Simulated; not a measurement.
Computed with an electronic-structure code on PBE0-D4/def2-TZVP structures; ΔE is electronic, products minus reactants. CCSD(T)/CBS adds triple-zeta CCSD(T) − MP2 to the extrapolated MP2 energy (def2 sets, frozen cores). For Ga outer-core shells are correlated without core-valence functions, which leaves a few kJ/mol of doubt a bond. Scalar relativity is left out up to krypton. One conformer a species, not always the lowest.

`[NH2][Ga]([SH])[Cl]` + `[CH3][Al]([SH])[Cl]` → `[NH2][Ga]([SH])[SH]` + `[CH3][Al]([Cl])[Cl]`  (redistribution)

`[NH2][Ga]([SH])[Cl]`:

```xyz
7

N     1.055   -0.768    0.798
Ga   -0.063    0.157   -0.266
S    -2.194    0.403    0.154
Cl    0.751    1.000   -2.058
H     2.047   -0.790    0.636
H     0.798   -1.111    1.707
H    -2.394    1.109   -0.971
```

`[CH3][Al]([SH])[Cl]`:

Cartesian coordinates in Å:
```
C -0.090 -0.191 -1.382
Al 0.154 -0.096 0.533
S -0.759 1.469 1.738
Cl 1.327 -1.518 1.544
H -0.538 -1.147 -1.667
H -0.732 0.612 -1.751
H 0.873 -0.124 -1.897
H -0.236 0.995 2.882
```

`[NH2][Ga]([SH])[SH]`:

Z-matrix (Å, degrees):
```
N
Ga 1 1.807
H 1 1.005 2 122.8
H 1 1.005 2 122.8 3 161.9
S 2 2.200 1 118.3 3 10.0
S 2 2.200 1 118.3 3 -171.9
H 5 1.342 2 94.2 1 178.4
H 6 1.342 2 94.2 1 -178.5
```

`[CH3][Al]([Cl])[Cl]`:

```xyz
7

C     0.747   -0.271   -0.564
Al   -0.728    0.252    0.563
Cl   -1.891    1.930    0.116
Cl   -1.253   -0.814    2.283
H     1.245   -1.167   -0.189
H     0.399   -0.466   -1.582
H     1.482    0.536   -0.627
```

| species | MP2/def2-TZVPP energy (Eh) |
| --- | --- |
| `[NH2][Ga]([SH])[Cl]` | -2837.45886 |
| `[CH3][Al]([SH])[Cl]` | -1139.95018 |
| `[NH2][Ga]([SH])[SH]` | -2776.04305 |
| `[CH3][Al]([Cl])[Cl]` | -1201.37176 |

(1) Work out ΔE.

Largest T1 diagnostic among the species: 0.012.

Answers

(1) ΔE = (-2776.04305) + (-1201.37176) − (-2837.45886) − (-1139.95018) = -0.00577 Eh = -0.16 eV. CCSD(T)/CBS gives -0.17 eV.

At CCSD(T), def2-SVP lies +0.04 eV from the extrapolated value and def2-TZVPP +0.02 eV. Leaving LDA and LC-ωPBE aside and taking each functional with its dispersion term where it has one, the values, not all of them listed here, spread over 0.03 eV, from BLYP-D4 to HSE06-D4.

Wall times of runs on species here (7 to 8 atoms): BLYP-D4/def2-TZVPP single point (4 runs), 1.2 to 2.5 s each on 2 to 4 threads; LC-wPBE/def2-TZVPP single point (3 runs), 1.5 to 2.3 s each on 4 threads; CCSD(T)/def2-SVP single point (4 runs), 1 to 3.7 s each on 2 to 4 threads; HSE06-D4/def2-TZVPP single point, 4.1 s on 2 threads; CCSD(T)/def2-TZVPP single point (4 runs), 27 to 79 s each on 2 to 4 threads; PBE0-D4/def2-TZVP vibrational analysis (4 runs), 49 s to 2.3 min each on 2 to 4 threads. The processor was Arm Neoverse V2 (where recorded). Some hosts were shared, so the times are rough. The program was a development build.
